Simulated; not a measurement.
Cost and result for the atomization energy of C2H7FOSSi, SMILES `CO[SiH](F)SC` (13 atoms, 12 bonds).

```
atom    x (Å)    y (Å)    z (Å)
  C1   1.7363  -0.5708  -1.7726
  O2   0.5247  -1.1749  -1.3719
 Si3  -0.3107  -0.8325  -0.0265
  F4  -1.5599  -1.8148  -0.0342
  S5  -0.8925   1.1943  -0.0564
  C6  -1.4460   1.3528   1.6690
  H7   1.6253   0.5122  -1.8795
  H8   2.5369  -0.7738  -1.0541
  H9   2.0177  -0.9938  -2.7374
 H10   0.4338  -1.1177   1.2235
 H11  -2.4312   0.9086   1.8005
 H12  -0.7341   0.8916   2.3538
 H13  -1.5004   2.4187   1.8857
```

The species carries charge 0 and has multiplicity 1. Geometry: relaxed with PBE0-D4/def2-TZVP. It is one conformer, not always the lowest. Program: an electronic-structure code. All runs use 2 threads of an AMD EPYC 7R13 on a shared host and a share of an NVIDIA H100 80 GB. Times are those of one run each, without the atoms' runs, and a repeat can differ threefold. Electronic energies, without spin–orbit coupling; frozen cores. CCSD(T)/CBS adds CCSD(T) − MP2 in def2-TZVPP to the MP2 limit, and its time is that of the two runs behind it. T1 = 0.011. B3LYP takes the VWN-RPA correlation (the form of Gaussian; ORCA's B3LYP/G).

CCSD(T)/CBS is a level of theory with its own doubt, some kJ/mol a heavy atom from the limit and from the frozen cores, so smaller differences don't rank the functionals.

| level | functions | wall time | atomization (kcal/mol) | difference from CCSD(T)/CBS | per bond |
| --- | --- | --- | --- | --- | --- |
| r2SCAN-D4/def2-TZVPP (with forces) | 306 | 13 s | 1185.8 | 0.2 | 0.0 |
| B2PLYP/def2-TZVPP | 306 | 14 s | 1168.4 | -17.2 | -1.4 |
| PBE0-D4/def2-TZVPP | 306 | 14 s | 1179.6 | -6.0 | -0.5 |
| ωB97X-V/def2-TZVPP | 306 | 15 s | 1186.8 | 1.2 | 0.1 |
| PBE-D4/def2-TZVPP (with forces) | 306 | 16 s | 1199.1 | 13.5 | 1.1 |
| B3LYP-D4/def2-TZVPP (with forces) | 306 | 17 s | 1179.2 | -6.4 | -0.5 |
| MP2/def2-QZVPP | 578 | 17 s | 1194.2 | 8.6 | 0.7 |
| CCSD(T)/def2-TZVPP | 306 | 19 s | 1152.7 | -32.9 | -2.7 |
| ωB97M-V/def2-TZVPP (with forces) | 306 | 20 s | 1187.0 | 1.4 | 0.1 |
| CCSD(T)/CBS(def2) | – | 36 s | 1185.6 | 0.0 | 0.0 |

From PBE to PBE0 (25 % exact exchange), in def2-TZVPP and without D4, the atomization energy moves by −18.5 kcal/mol: exact exchange takes away binding that semilocal exchange gives to molecules. The D4 term adds +11.5 kcal/mol with B3LYP and +6.0 kcal/mol with PBE0; it sums over pairs of atoms, weighted by their polarisabilities, and B3LYP, whose exchange is more repulsive, gets the larger term. In def2-TZVPP, CCSD(T) changes the Hartree–Fock value by +282.1 kcal/mol (the triples alone add +16.6 kcal/mol) and MP2 changes it by +303.8 kcal/mol; breaking electron pairs costs correlation energy, which Hartree–Fock lacks.
